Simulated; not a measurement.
Isolated molecules relaxed with PBE0-D4/def2-TZVP; ΔE leaves out vibrations. CBS: MP2 limit from def2 TZ/QZ plus the TZ coupled-cluster correction, frozen cores. This one scheme is used for every species. Each species was taken in one conformer, which may not be the lowest.

`BCC[SiH2]C` + `BO` → `BOC[SiH2]C` + `BC`  (substitution at a C–C bond)

```json
{"species": "`BCC[SiH2]C`", "CCSD/def2-TZVPP energy (Eh)": "-434.50941"}
{"species": "`BO`", "CCSD/def2-TZVPP energy (Eh)": "-101.74018"}
{"species": "`BOC[SiH2]C`", "CCSD/def2-TZVPP energy (Eh)": "-470.44497"}
{"species": "`BC`", "CCSD/def2-TZVPP energy (Eh)": "-65.78753"}
```

Task: Work out ΔE.

Result: ΔE = (-470.44497) + (-65.78753) − (-434.50941) − (-101.74018) = 0.01709 Eh = +0.47 eV. CCSD(T)/CBS gives +0.48 eV.

Largest T1 diagnostic among the species: 0.014.

From PBE to PBE0 (25 % exact exchange), in def2-TZVPP and without D4, ΔE moves by +0.05 eV. In def2-TZVPP, CCSD(T) changes the Hartree–Fock value by +0.09 eV (the triples alone add +0.00 eV) and MP2 changes it by +0.15 eV.

Wall-clock times of runs on species here (5 to 16 atoms): PBE0-D4/def2-TZVPP single point (4 runs), 0.65 to 3.8 s each; CCSD(T)/def2-TZVPP single point (4 runs), 2.5 s to 15 min each. They ran on 2 to 4 threads of Arm Neoverse V2 (where recorded). Some hosts were shared, so the times are rough. The program was a development build.
